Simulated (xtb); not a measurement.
The cation of chloro(dimethyl sulfide)gold, C2H6AuClS, charge +1, quartet, at the geometry of the source list (GFN-xTB shapes and energies of metal compounds can be far from the true ones) (the quartet is an excited high-spin state, set on purpose; the ground state is expected to be a doublet).

The xtb input:
```
$ xtb mol.xyz --gfn 2 --chrg 1 --uhf 3 --json

# file mol.xyz
11

Au     1.61860000    -1.58070000     0.01030000
Cl     3.69980000    -2.33190000     0.39400000
C     -0.21670000     0.79500000    -1.33070000
S     -0.54120000    -0.71430000    -0.36290000
C     -0.95800000     0.05260000     1.23660000
H      0.54380000     1.39440000    -0.84120000
H     -1.14600000     1.34890000    -1.42720000
H      0.13020000     0.47760000    -2.30840000
H     -0.14980000     0.69980000     1.56060000
H     -1.09920000    -0.75350000     1.94880000
H     -1.88160000     0.61220000     1.12010000
```

Problem. What does this run give for the total energy, partial charges in atom order?

Solution. 
| Item | Value |
|---|---|
| total energy | -18.3330 Eh |
| partial charges in atom order | Au1 0.46, Cl2 0.10, C3 -0.12, S4 0.03, C5 -0.12, H6 0.10, H7 0.13, H8 0.10, H9 0.10, H10 0.10, H11 0.13 |
